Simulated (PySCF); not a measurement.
WCp(NO)2Cl, C5H5ClN2O2W (singlet state).
Structure used (PBE0-D3(BJ)/def2-SVP), in Å, numbered top down from 1:
```xyz
16
C5H5ClN2O2W angstrom
W     -0.0633   -0.0834   -0.9324
C     -1.2910    0.0170    1.1266
C     -0.2438    0.9896    1.1307
C      0.9972    0.2991    1.1104
C      0.7225   -1.1035    1.0938
C     -0.6851   -1.2634    1.1014
H     -2.3606    0.2215    1.1376
H     -0.3756    2.0707    1.1621
H      1.9853    0.7579    1.1238
H      1.4601   -1.9046    1.0758
H     -1.2150   -2.2123    1.0369
N      1.5033    0.0940   -1.8479
O      2.5832    0.2863   -2.2447
N     -0.7635    1.3504   -1.8135
O     -1.1817    2.3711   -2.1920
Cl    -1.1066   -1.9245   -2.0020
```

Method used: PySCF, PBE0-D3(BJ)/def2-SVP geometry optimisation, gas phase, def2 core potentials past Kr.

Masses are those of the commonest isotopes; rigid-rotor values at the optimised geometry. The values belong to one conformer.

Q: Give the principal moments of inertia and the rotational constants in GHz.

A: Ia = 563.85, Ib = 646.72, Ic = 705.67 u·Å²; 505379 MHz·u·Å²/I gives 896.3, 781.4 and 716.2 MHz, that is A = 0.8963, B = 0.7814, C = 0.7162 GHz.

Q: Classify the top.

A: An asymmetric top: κ = (2 × 781.4 − 896.3 − 716.2)/(896.3 − 716.2) = -0.28.

Q: What does the inertial defect say?

A: Not planar: Δ = Ic − Ia − Ib = -504.90 u·Å². For a rigid frame Δ = −2 Σ m c², so Σ m c² = 252.45 u·Å² lies off the ab plane: 13.31 from hydrogen and 239.14 from heavier atoms. The atom farthest from that plane is 2.19 Å away.

Q: Give the other two planar moments, Paa and Pbb, and the rms extents of the mass along the axes.

A: Paa = Σ m a² = (Ib + Ic − Ia)/2 = 394.27 and Pbb = Σ m b² = (Ia + Ic − Ib)/2 = 311.40 u·Å². With the mass M = 343.95 u, the rms extents √(P/M) along a, b and c are 1.07, 0.95, 0.86 Å.

Q: Where do the levels up to J = 5 lie, in MHz?

A: Above 0(0,0):
J = 1: 1(0,1) 1498, 1(1,1) 1612, 1(1,0) 1678
J = 2: 2(0,2) 4472, 2(1,2) 4542, 2(1,1) 4738, 2(2,1) 5083, 2(2,0) 5104
J = 3: 3(0,3) 8892, 3(1,3) 8926, 3(1,2) 9313, 3(2,2) 9576, 3(2,1) 9669, 3(3,1) 10325, 3(3,0) 10329
J = 4: 4(0,4) 14741, 4(1,4) 14754, 4(1,3) 15378, 4(2,3) 15550, 4(2,2) 15784, 4(3,2) 16347, 4(3,1) 16376, 4(4,1) 17353, 4(4,0) 17354
J = 5: 5(0,5) 22016, 5(1,5) 22021, 5(1,4) 22898, 5(2,4) 22992, 5(2,3) 23433, 5(3,3) 23873, 5(3,2) 23975, 5(4,2) 24887, 5(4,1) 24894, 5(5,1) 26172, 5(5,0) 26172

Q: Which lines would a microwave search look for?

A: The dipole components are |μa| = 4.23 D, |μb| = 2.60 D, |μc| = 0.04 D. The squared components, which scale the intensities, stand as 1.00 : 0.38 : 0.00 (a : b : c). Some of the stronger lines:

| type | branch | J(Ka,Kc) | MHz | lower level (cm⁻¹) |
| --- | --- | --- | --- | --- |
| b | Q | 2(2,0) ← 2(1,1) | 365 | 0.158 |
| b | Q | 4(2,2) ← 4(1,3) | 407 | 0.513 |
| b | Q | 4(1,3) ← 4(0,4) | 637 | 0.492 |
| b | R | 2(2,1) ← 1(1,0) | 3405 | 0.056 |
| a | R | 3(2,1) ← 2(2,0) | 4565 | 0.170 |
| b | R | 4(1,3) ← 3(2,2) | 5802 | 0.319 |
| b | R | 5(3,2) ← 4(4,1) | 6622 | 0.579 |
| b | R | 5(2,3) ← 4(3,2) | 7086 | 0.545 |
| a | R | 5(1,5) ← 4(1,4) | 7267 | 0.492 |
| a | R | 5(0,5) ← 4(0,4) | 7275 | 0.492 |
| a | R | 5(2,3) ← 4(2,2) | 7649 | 0.527 |
| b | R | 5(4,2) ← 4(3,1) | 8511 | 0.546 |
| b | R | 5(4,1) ← 4(3,2) | 8547 | 0.545 |

No frequency check. No vibrational averaging or centrifugal distortion is included, and the geometry carries the error of its method. Quadrupole hyperfine structure (14N, 35Cl) is left out.

Run time: the PBE0-D3(BJ)/def2-SVP geometry optimisation behind this (16 atoms in its input) needed 6.6 min of wall time on one thread of Arm Neoverse V2, with a peak memory of 0.98 GiB. The host was shared with other jobs.
